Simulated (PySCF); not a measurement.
## La(NC)3 at several levels of theory

Computed with PySCF 2.14.0 (density fitting, no spin-orbit coupling) at the geometry relaxed with PBE0:

```xyz
7
La(NC)3 (singlet)
La    0.0000    0.0000    0.0000
N     2.3331    0.0000    0.0000
C     3.5200    0.0000    0.0000
N    -1.1665    2.0205    0.0000
C    -1.7600    3.0485    0.0000
N    -1.1665   -2.0205    0.0000
C    -1.7600   -3.0484    0.0000
```

```json
{"level": "PBE0", "basis": "La lcecp-1-SVP with ECP46, N def2-SVP, C def2-SVP", "state": "singlet", "HOMO (eV)": "-8.57", "gap (eV)": "5.17", "charge on La1 (e)": "1.49", "population of f-type functions on La1 (polarisation alone where 4f lies in the core)": "0.07", "dipole about the centre of mass (D)": "0.00", "largest force component (eV/Å)": "0.00"}
{"level": "BP86", "basis": "the same", "state": "singlet", "HOMO (eV)": "-7.11", "gap (eV)": "3.08", "charge on La1 (e)": "1.32", "population of f-type functions on La1 (polarisation alone where 4f lies in the core)": "0.07", "dipole about the centre of mass (D)": "0.00", "largest force component (eV/Å)": "1.39"}
{"level": "PBE0", "basis": "La lcecp-1-TZVP with ECP46, N def2-TZVP, C def2-TZVP", "state": "singlet", "HOMO (eV)": "-8.72", "gap (eV)": "5.34", "charge on La1 (e)": "1.76", "population of f-type functions on La1 (polarisation alone where 4f lies in the core)": "0.10", "dipole about the centre of mass (D)": "0.00", "largest force component (eV/Å)": "0.93"}
{"level": "PBE0", "basis": "La x2c-SVPall, N x2c-SVPall, C x2c-SVPall", "state": "singlet", "HOMO (eV)": "-8.59", "gap (eV)": "5.22", "charge on La1 (e)": "1.51", "population of f-type functions on La1 (polarisation alone where 4f lies in the core)": "0.15", "dipole about the centre of mass (D)": "0.00", "largest force component (eV/Å)": "0.39"}
```

In the lcecp rows the 4f levels are missing from HOMO and gap, and the state counts the valence alone.

Charges are Mulliken's, which hang on the basis. The relaxation used the grid (50, 194), these runs (75, 302) or, all-electron (x2c bases, spin-free X2C Hamiltonian), (99, 590).

Problem. A further run in the first row's basis gives HOMO (eV) -10.07, gap (eV) 7.45, charge on La1 (e) 1.45, population of f-type functions on La1 (polarisation alone where 4f lies in the core) 0.07, dipole about the centre of mass (D) 0.00, largest force component (eV/Å) 0.61. Which level was it?
A. wB97X
B. CAM-B3LYP
C. TPSS

Solution. B. The others give HOMO -7.17 eV (TPSS); -11.15 eV (wB97X).

In the first row's basis the gap widens with exact exchange: 3.1 to 3.3 eV for BP86, TPSS (none); 5.2 eV for PBE0 (a fixed share); 7.5 to 9.8 eV for CAM-B3LYP, wB97X (rising or full at long range).

A frequency check found unstable modes (1, the lowest at -28 cm⁻¹), so the relaxed geometry is a saddle point, or these are noise.

Cost: 7 timed runs behind this (inputs of 7 atoms) took 6.1 to 28 s of wall time each (median 8.9 s), on 2 threads of Arm Neoverse V2. The hosts were shared with other jobs, which can slow a run.
